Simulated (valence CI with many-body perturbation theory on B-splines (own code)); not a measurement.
**E1 transitions of Ds XXVIII**

Level of theory: relativistic CI+MBPT: five valence electrons over a frozen Dirac-Fock core [Xe] 4f14 5d10, a basis of 7 s, 7 p, 7 d, 7 f, 4 g, 2 h functions for each j, with the one-electron correlation potential Σ1 (screened to all orders), the two-electron term Σ2, the three-electron term Σ3, Breit, model QED; selected single and double excitations, second order for the rest, scaled by the run's own slope (own B-spline code, finite nucleus).

The last digits are not significant, and no measured levels were compared; by estimate large intervals hold to a few tenths of a per cent, small ones and those within an open d or f shell to about a per cent. Among the levels kept, up to 960 cm⁻¹ of a level comes from second order outside the variational space, and about a tenth of that is noise between levels of different J, which matters for small intervals. The start configuration was taken from a lighter ion of the sequence.

Lines 201 to 250 of 542 in falling wavelength, among levels below 191500 cm⁻¹, chosen from the strongest by gf and those to the six lowest levels. Wavelengths and rates use the calculated energies. Electric multipoles are in the length gauge, E1 and E2 with the static RPA response of the core. Weak lines are less certain than strong ones. Lines between different terms over intervals too small for the method are left out, as are lines whose strength nearly cancels. Where a level lies close to another of its J and parity, the split of strength between their lines is uncertain. The highest levels of a list are the least certain.

Levels are named by their leading jj configuration (3d3/2^4 stands for four electrons in 3d with j = 3/2), which in mixed levels can hold well under half, so a name can repeat and another be missing. Letters in brackets count levels of one name in rising energy.

```tsv
λ vac (nm)	Upper	Lower	A (s⁻¹)	S (a.u.) with core polarisation	S without
183.5	(5f5/2 5f7/2^3 6s) J=13/2	(5f5/2 5f7/2^2 6s^2) J=13/2 [a]	4.28e+03	1.83e-04	2.68e-04
182.8	(5f5/2^2 5f7/2^2 6s) J=9/2 [c]	(5f5/2^2 5f7/2 6s^2) J=7/2 [a]	6.72e+03	2.02e-04	2.98e-04
182.2	(5f5/2 5f7/2^3 6s) J=15/2 [b]	(5f5/2^3 5f7/2^2) J=15/2 [a]	4.46e+03	2.13e-04	3.13e-04
181.2	(5f5/2^4 5f7/2) J=3/2 [a]	(5f5/2^4 6s) J=3/2	5.70e+03	6.70e-05	9.70e-05
181.2	(5f5/2^4 5f7/2) J=3/2 [b]	(5f5/2^3 5f7/2 6s) J=5/2 [b]	3.89e+04	4.57e-04	6.58e-04
180.2	(5f5/2^3 5f7/2^2) J=7/2 [g]	(5f5/2^3 5f7/2 6s) J=7/2 [f]	4.46e+03	1.03e-04	1.51e-04
179.7	(5f5/2^2 5f7/2^2 6s) J=9/2 [i]	(5f5/2^2 5f7/2 6s^2) J=9/2 [b]	4.31e+03	1.23e-04	1.74e-04
178.5	(5f5/2 5f7/2^2 6s^2) J=9/2 [c]	(5f5/2^2 5f7/2^2 6s) J=9/2 [b]	5.89e+03	1.66e-04	2.43e-04
177.6	(5f5/2^2 5f7/2^2 6s) J=7/2 [f]	(5f5/2^2 5f7/2 6s^2) J=5/2 [b]	1.06e+04	2.34e-04	3.38e-04
177.0	(5f5/2^2 5f7/2 6s^2) J=7/2 [a]	(5f5/2^4 6s) J=5/2	8.17e+02	1.79e-05	2.68e-05
176.4	(5f5/2^3 5f7/2 6s) J=13/2 [c]	(5f5/2^2 5f7/2 6s^2) J=11/2 [a]	9.84e+03	3.73e-04	5.48e-04
176.3	(5f5/2^2 5f7/2^2 6s) J=15/2 [f]	(5f5/2 5f7/2^2 6s^2) J=13/2 [a]	1.01e+04	4.35e-04	6.37e-04
175.9	(5f5/2^3 5f7/2^2) J=3/2 [c]	(5f5/2^3 5f7/2 6s) J=1/2 [b]	1.61e+04	1.73e-04	2.54e-04
174.6	(5f5/2^2 5f7/2^2 6s) J=13/2 [e]	(5f5/2^4 5f7/2) J=11/2 [a]	4.70e+03	1.73e-04	2.56e-04
173.9	(5f5/2^2 5f7/2^2 6s) J=9/2 [d]	(5f5/2^4 5f7/2) J=9/2 [a]	4.12e+03	1.07e-04	1.58e-04
173.9	(5f5/2^2 5f7/2^2 6s) J=13/2 [f]	(5f5/2^2 5f7/2 6s^2) J=15/2	5.22e+03	1.90e-04	2.70e-04
173.7	(5f5/2 5f7/2^3 6s) J=9/2	(5f5/2^3 5f7/2^2) J=9/2 [a]	4.56e+03	1.18e-04	1.73e-04
173.2	(5f5/2^2 5f7/2^2 6s) J=7/2 [d]	(5f5/2^4 5f7/2) J=9/2 [a]	1.62e+04	3.31e-04	4.85e-04
172.5	(5f5/2^3 5f7/2 6s) J=5/2 [c]	(5f5/2^5) J=5/2	6.54e+04	9.95e-04	1.46e-03
172.2	(5f5/2^2 5f7/2^2 6s) J=9/2 [f]	(5f5/2^2 5f7/2 6s^2) J=7/2 [b]	1.36e+04	3.44e-04	5.05e-04
172.0	(5f5/2^3 5f7/2^2) J=5/2 [b]	(5f5/2^3 5f7/2 6s) J=3/2 [c]	9.92e+03	1.49e-04	2.18e-04
171.5	(5f5/2^3 5f7/2^2) J=1/2 [a]	(5f5/2^3 5f7/2 6s) J=3/2 [b]	5.08e+04	2.53e-04	3.72e-04
170.9	(5f5/2^2 5f7/2^2 6s) J=7/2 [h]	(5f5/2^4 5f7/2) J=9/2 [b]	1.70e+04	3.36e-04	4.89e-04
170.0	(5f5/2^2 5f7/2^2 6s) J=7/2 [k]	(5f5/2^3 5f7/2^2) J=9/2 [a]	8.07e+03	1.56e-04	2.32e-04
169.5	(5f5/2^3 5f7/2 6s) J=5/2 [d]	(5f5/2^5) J=5/2	5.03e+03	7.25e-05	1.06e-04
169.4	(5f5/2^2 5f7/2^2 6s) J=11/2 [j]	(5f5/2^4 5f7/2) J=11/2 [b]	5.63e+03	1.62e-04	2.32e-04
169.0	(5f5/2^2 5f7/2^2 6s) J=13/2 [g]	(5f5/2 5f7/2^2 6s^2) J=13/2 [a]	1.18e+04	3.94e-04	5.84e-04
168.9	(5f5/2^2 5f7/2^2 6s) J=9/2 [e]	(5f5/2^4 5f7/2) J=9/2 [a]	9.90e+03	2.35e-04	3.43e-04
168.2	(5f5/2^2 5f7/2^2 6s) J=13/2 [c]	(5f5/2^2 5f7/2 6s^2) J=13/2	4.67e+03	1.54e-04	2.30e-04
167.6	(5f5/2^2 5f7/2^2 6s) J=7/2 [b]	(5f5/2^4 5f7/2) J=5/2 [a]	1.19e+04	2.20e-04	3.26e-04
167.1	(5f5/2^3 5f7/2 6s) J=9/2 [f]	(5f5/2^2 5f7/2 6s^2) J=9/2 [a]	4.32e+03	9.95e-05	1.48e-04
167.1	(5f5/2^3 5f7/2^2) J=9/2 [c]	(5f5/2^3 5f7/2 6s) J=9/2 [c]	8.32e+03	1.91e-04	2.81e-04
166.8	(5f5/2^3 5f7/2^2) J=7/2 [g]	(5f5/2^2 5f7/2^2 6s) J=9/2 [a]	8.56e+03	1.57e-04	2.31e-04
166.3	(5f5/2 5f7/2^2 6s^2) J=15/2	(5f5/2^3 5f7/2 6s) J=15/2 [b]	1.74e+04	6.33e-04	9.30e-04
165.3	(5f5/2^2 5f7/2^2 6s) J=15/2 [d]	(5f5/2^4 5f7/2) J=15/2	1.12e+04	3.98e-04	5.84e-04
165.2	(5f5/2^2 5f7/2^2 6s) J=7/2 [g]	(5f5/2^2 5f7/2 6s^2) J=5/2 [b]	7.04e+03	1.25e-04	1.82e-04
164.5	(5f5/2^3 5f7/2^2) J=9/2 [a]	(5f5/2^3 5f7/2 6s) J=9/2 [b]	1.90e+04	4.16e-04	6.12e-04
164.4	(5f5/2^2 5f7/2^3) J=13/2	(5f5/2^2 5f7/2^2 6s) J=13/2 [b]	3.87e+03	1.19e-04	1.72e-04
164.4	(5f5/2^2 5f7/2 6s^2) J=5/2 [a]	(5f5/2^4 6s) J=3/2	4.82e+03	6.34e-05	9.54e-05
162.5	(5f5/2 5f7/2^2 6s^2) J=11/2	(5f5/2^3 5f7/2 6s) J=13/2 [b]	8.70e+03	2.21e-04	3.26e-04
161.8	(5f5/2^2 5f7/2^2 6s) J=5/2 [c]	(5f5/2^4 5f7/2) J=5/2 [a]	1.03e+04	1.29e-04	1.89e-04
160.9	(5f5/2^2 5f7/2 6s^2) J=9/2 [a]	(5f5/2^4 6s) J=9/2	1.11e+04	2.28e-04	3.37e-04
160.9	(5f5/2^4 5f7/2) J=1/2	(5f5/2^4 6s) J=3/2	5.69e+03	2.34e-05	3.49e-05
160.2	(5f5/2 5f7/2^2 6s^2) J=9/2 [c]	(5f5/2^2 5f7/2^2 6s) J=9/2 [a]	6.06e+03	1.23e-04	1.81e-04
160.0	(5f5/2^3 5f7/2 6s) J=3/2 [c]	(5f5/2^5) J=5/2	2.01e+04	1.63e-04	2.38e-04
160.0	(5f5/2^2 5f7/2^3) J=11/2	(5f5/2^2 5f7/2^2 6s) J=11/2 [c]	8.22e+03	1.99e-04	2.96e-04
160.0	(5f5/2 5f7/2^2 6s^2) J=15/2	(5f5/2^3 5f7/2 6s) J=13/2 [b]	1.38e+04	4.46e-04	6.55e-04
159.8	(5f5/2^2 5f7/2^2 6s) J=1/2 [b]	(5f5/2^4 5f7/2) J=1/2	4.40e+04	1.77e-04	2.59e-04
159.3	(5f5/2^2 5f7/2^2 6s) J=5/2 [i]	(5f5/2^4 5f7/2) J=5/2 [b]	1.11e+04	1.33e-04	1.96e-04
157.9	(5f5/2^2 5f7/2^2 6s) J=5/2 [d]	(5f5/2^2 5f7/2 6s^2) J=3/2 [a]	1.06e+04	1.24e-04	1.78e-04
```

Time and hardware: the run behind this took 23 min on one thread of Intel Xeon at 2.3 GHz. The host was shared with other jobs.
